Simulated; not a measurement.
Reaction (redistribution): `O[SiH2]PS` + `OC#[C][GeH3]` → `O[SiH2]C#[C][GeH3]` + `OPS`

Calculated with an electronic-structure code (gas phase, PBE0-D4/def2-TZVP geometries, no zero-point term in ΔE). CBS: MP2 limit from def2 TZ/QZ plus the TZ coupled-cluster correction, frozen cores. DFT in def2-TZVPP. For Ge outer-core shells are correlated without core-valence functions, which leaves a few kJ/mol of doubt a bond. Scalar relativity is left out up to krypton. Each species was taken in one conformer, which may not be the lowest.

CCSD(T)/CBS gives -30.0 kcal/mol.

**Question.** Another level gave -27.3 kcal/mol. Which?
A. PBE0/def2-TZVPP
B. BLYP-D4/def2-TZVPP
C. CCSD/def2-TZVPP
D. LDA (SPW92)/def2-TZVPP

**Answer.** B. BLYP-D4 -27.3, CCSD/def2-TZVPP -29.4, PBE0 -23.8, LDA (SPW92) -20.6 kcal/mol.

Largest T1 diagnostic among the species: 0.014.

At CCSD(T), def2-SVP lies +9.3 kcal/mol from the extrapolated value and def2-TZVPP +1.0 kcal/mol. The D4 term adds +1.2 kcal/mol with B3LYP and +0.6 kcal/mol with PBE0; it sums over pairs of atoms, weighted by their polarisabilities, and B3LYP, whose exchange is more repulsive, gets the larger term. In def2-TZVPP, CCSD(T) changes the Hartree–Fock value by +2.1 kcal/mol (the triples alone add +0.3 kcal/mol) and MP2 changes it by +0.8 kcal/mol.

B3LYP here is the variant with VWN-RPA as its local correlation; programs differ in this.

CCSD(T)/CBS has its own doubt, a few kJ/mol and more with outer-core shells, so smaller differences from it don't rank the levels.

Wall-clock times of runs on species here (6 to 11 atoms): BLYP-D4/def2-TZVPP single point (4 runs), 1.4 to 2.4 s each; CCSD(T)/def2-SVP single point (4 runs), 0.8 to 7 s each; PBE0-D4/def2-TZVP relaxation (4 runs), 18 to 41 s each; PBE0-D4/def2-TZVP vibrational analysis (4 runs), 42 s to 2.4 min each. They ran on 2 to 4 threads of various Arm Neoverse and Intel Xeon processors. The hosts were shared with other jobs. The program was a development build.
